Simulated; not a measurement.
Total energies of Al(OPMe3)F3 (C₃H₉AlF₃OP) from the program at PBE-D4/def2-TZVP, gas phase (1 Eh = 27.2114 eV = 2625.5 kJ/mol). The reference geometry is relaxed at PBE-D4/def2-SVP.

```xyz
18

Al    1.914    1.725   -0.507
O     0.942    0.747    0.737
P    -0.215   -0.221    0.325
C    -1.566    0.667   -0.490
C    -0.846   -0.990    1.839
C     0.369   -1.520   -0.794
H    -2.394   -0.016   -0.763
H    -1.117    1.124   -1.395
H    -1.935    1.464    0.185
H    -1.206   -0.196    2.521
H    -1.672   -1.692    1.612
H    -0.019   -1.535    2.334
H     0.745   -0.992   -1.693
H     1.201   -2.068   -0.311
H    -0.446   -2.221   -1.062
F     1.686    3.353   -0.150
F     1.067    1.225   -1.923
F     3.492    1.146   -0.466
```

| state | geometry | energy (Eh) |
| --- | --- | --- |
| charge 0 singlet | reference | -1078.05133 |
| charge 1 doublet | reference | -1077.66359 |

Work out the vertical ionisation energy to the doublet.

E(charge 1 doublet) − E(charge 0 singlet) = -1077.66359 − (-1078.05133) = 0.38774 Eh = 10.55 eV. For comparison, −ε of the highest occupied level is 7.64 eV at this level, 2.91 eV less.

At PBE-D4/def2-TZVP the gap within one spin of the charge 1 doublet nearly closes, so an electron or hole may be smeared out by delocalisation error.

Cost: of two timed runs behind this (PBE-D4/def2-TZVP single point; inputs of 18 atoms), the shorter took 11 s of wall time and the longer 47 s, on 4 threads of Intel Xeon at 2.5 GHz. Launch command: `dft run in.yaml --threads 4 --pin off --events-out ev --progress --plain --max-ram 4787MiB`. The hosts were shared with other jobs. The program was a development build.
